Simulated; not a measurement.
Reactions of C₂H₈AlBO, SMILES `[BH2][AlH][CH2]OC`.

Gas-phase electronic energies from the program, PBE0-D4/def2-TZVP geometries. CCSD(T)/CBS adds triple-zeta CCSD(T) − MP2 to the extrapolated MP2 energy (def2 sets, frozen cores). This one scheme is used for every species. def2 core potentials past Kr. For Sb outer-core shells are correlated without core-valence functions, which leaves a few kJ/mol of doubt a bond. One conformer a species, not always the lowest. Close contacts that the SMILES don't draw, and that count in the energies: Cl···B 2.28 Å in `B[SiH2][SiH2]Cl`.

(1) Order these by ΔE at CCSD(T)/CBS, lowest first. (Best estimate.)
A. `[BH2][AlH][CH2]OC` + `[SbH3]` → `CO[CH2][SbH2]` + `[BH2][AlH2]`
B. `[BH2][AlH][CH2]OC` + `BCC(C)C` → `BCC(B)C` + `CO[CH2][AlH][CH3]`
C. `[BH2][AlH][CH2]OC` + `CC(=N)CF` → `BC(=N)CF` + `CO[CH2][AlH][CH3]`
D. `[BH2][AlH][CH2]OC` + H₂O → `COCO` + `[BH2][AlH2]`
E. `[BH2][AlH][CH2]OC` + H₂S → `BS` + `CO[CH2][AlH2]`
F. `[BH2][AlH][CH2]OC` + `O[SiH2][SiH2]Cl` → `CO[CH2][AlH][OH]` + `B[SiH2][SiH2]Cl`
G. `[BH2][AlH][CH2]OC` + `CSC=N` → `[BH2][AlH][S]C` + `COCC=N`

Largest T1 diagnostic: 0.015, for `BS`.

Results:

(1) E (-135.6 kJ/mol), G (-124.1 kJ/mol), B (-85.7 kJ/mol), F (-76.1 kJ/mol), C (-42.6 kJ/mol), A (+4.4 kJ/mol), D (+26.0 kJ/mol).

Wall-clock times of runs on species here (3 to 16 atoms): PBE0-D4/def2-TZVP relaxation (20 runs), 0.6 s to 1.7 min each; PBE0-D4/def2-TZVP vibrational analysis (16 runs), 0.8 s to 4.3 min each. They ran on 2 to 4 threads of various AMD EPYC, Arm Neoverse and Intel Xeon processors (where recorded). Some hosts were shared, so the times are rough. The program was a development build.
